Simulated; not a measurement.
Reaction (formal exchange of groups at the In–Se bond): `[Cl][InH][SeH]` + `C=C(Cl)I` → `[Cl][InH][I]` + `C=C(Cl)[SeH]`

Isolated molecules relaxed with PBE0-D4/def2-TZVP; ΔE leaves out vibrations. CBS: MP2 limit from def2 TZ/QZ plus the TZ coupled-cluster correction, frozen cores. DFT in def2-TZVPP. HSE06 is defined as in plane-wave codes. def2 core potentials past Kr. For I, In, Se outer-core shells are correlated without core-valence functions, which leaves a few kJ/mol of doubt a bond. Scalar relativity is left out up to krypton. Each species was taken in one conformer, which may not be the lowest.

`[Cl][InH][SeH]`:

```xyz
5

Cl    1.953    1.553    1.070
In    0.016    0.396    0.488
Se    0.408   -1.050   -1.494
H    -1.395    0.631    1.411
H    -0.982   -1.531   -1.475
```

`C=C(Cl)I`:

```xyz
6

C    -0.137   -0.772   -0.234
C     0.165    0.463    0.129
Cl    1.771    1.064    0.100
I    -1.282    1.817    0.777
H    -1.159   -1.124   -0.206
H     0.641   -1.449   -0.566
```

`[Cl][InH][I]`:

```xyz
4

Cl   -1.299    1.608    0.842
In    0.072    0.079   -0.239
I     0.570   -2.074    1.202
H     0.657    0.387   -1.805
```

`C=C(Cl)[SeH]`:

```xyz
7

C    -0.060    0.797   -0.874
C    -0.214   -0.147    0.043
Cl   -1.770   -0.541    0.674
Se    1.242   -1.215    0.639
H     0.929    1.059   -1.227
H    -0.914    1.318   -1.288
H     0.787   -1.270    2.034
```

| level | ΔE (kJ/mol) | difference from CCSD(T)/CBS |
| --- | --- | --- |
| revPBE-D4 | -38.6 | 2.4 |
| BLYP-D4 | -36.8 | 4.2 |
| B97M-V | -42.0 | -1.0 |
| r2SCANh-D4 | -44.0 | -3.0 |
| B2PLYP | -41.9 | -0.9 |
| HSE06 | -43.5 | -2.5 |
| BHLYP | -47.7 | -6.7 |
| LC-ωPBE | -45.3 | -4.3 |
| RPA@PBE/def2-TZVPP | -37.2 | 3.8 |
| MP2/def2-SVP | -51.7 | -10.7 |
| CCSD(T)/def2-SVP | -50.5 | -9.5 |
| HF/def2-TZVPP | -56.6 | -15.6 |
| HF/def2-QZVPP | -56.5 | -15.5 |
| MP2/def2-QZVPP | -41.7 | -0.7 |
| SCS-MP2/def2-QZVPP | -42.0 | -1.0 |
| HF/CBS(def2) | -56.5 | -15.5 |
| CCSD(T)/CBS | -41.0 | 0 |

Largest T1 diagnostic among the species: 0.012.

In def2-TZVPP, CCSD(T) changes the Hartree–Fock value by +16.4 kJ/mol (the triples alone add +2.2 kJ/mol) and MP2 changes it by +15.3 kJ/mol. From PBE to PBE0 (25 % exact exchange), in def2-TZVPP and without D4, ΔE moves by −5.0 kJ/mol.

CCSD(T)/CBS has its own doubt, a few kJ/mol and more with outer-core shells, so smaller differences from it don't rank the levels.

Wall times of runs on species here (4 to 7 atoms): revPBE-D4/def2-TZVPP single point (4 runs), 1 to 2.8 s each; PBE-D4/def2-TZVPP single point (4 runs), 1.4 to 3.4 s each; PBE0-D4/def2-TZVPP single point (4 runs), 1.6 to 4.3 s each; B97M-V/def2-TZVPP single point (4 runs), 3.7 to 13 s each; PBE0-D4/def2-TZVP relaxation (4 runs), 11 to 38 s each; PBE0-D4/def2-TZVP vibrational analysis (4 runs), 28 s to 2.5 min each. They ran on 2 threads of Arm Neoverse V1 (where recorded). Some hosts were shared, so the times are rough. The program was a development build.
